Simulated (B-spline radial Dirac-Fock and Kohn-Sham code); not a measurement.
**Form factor and incoherent scattering function of At³⁺**

System: astatine as At³⁺, configuration [Xe] 4f14 5d10 6s2 6p2.

Level of theory: relativistic Hartree-Fock (Dirac-Fock) wave functions, averaged over the configuration; a radial atomic solver. f₀ is the Fourier transform of the spherical electron density, S the Waller-Hartree incoherent function, and s = sin θ/λ. The electron scattering factor follows from the Mott-Bethe formula f_e = 0.023934 Å⁻¹·(Z − f₀)/s².

```tsv
s (Å⁻¹)	f₀	S	f_e (Å)
0	82.000	0.000	–
0.05	81.152	0.908	36.836
0.1	78.811	3.188	14.814
0.15	75.461	5.984	10.147
0.2	71.633	8.727	7.998
0.25	67.716	11.248	6.619
0.3	63.925	13.582	5.604
0.35	60.347	15.798	4.817
0.4	57.006	17.944	4.188
0.45	53.903	20.033	3.675
0.5	51.033	22.062	3.252
0.6	45.956	25.925	2.596
0.7	41.659	29.503	2.117
0.8	37.980	32.735	1.758
0.9	34.760	35.573	1.485
1	31.882	38.045	1.271
1.1	29.278	40.234	1.102
1.2	26.918	42.223	0.965
1.4	22.907	45.812	0.758
1.6	19.822	49.042	0.609
1.8	17.559	51.992	0.498
2	15.920	54.694	0.413
2.5	13.226	60.312	0.275
3	11.089	64.340	0.197
3.5	9.118	67.227	0.148
4	7.499	69.425	0.116
5	5.544	72.637	0.076
6	4.635	74.864	0.053
```

f₀ starts at the number of electrons, 82, and has fallen to half at s ≈ 0.72 Å⁻¹. The sum of ⟨r²⟩ over the electrons is 47.00 bohr². For an ion f_e diverges as s goes to zero, because of the net charge.

Values without a named source are computed, but for edge energies of neutral atoms, which are taken from tables.
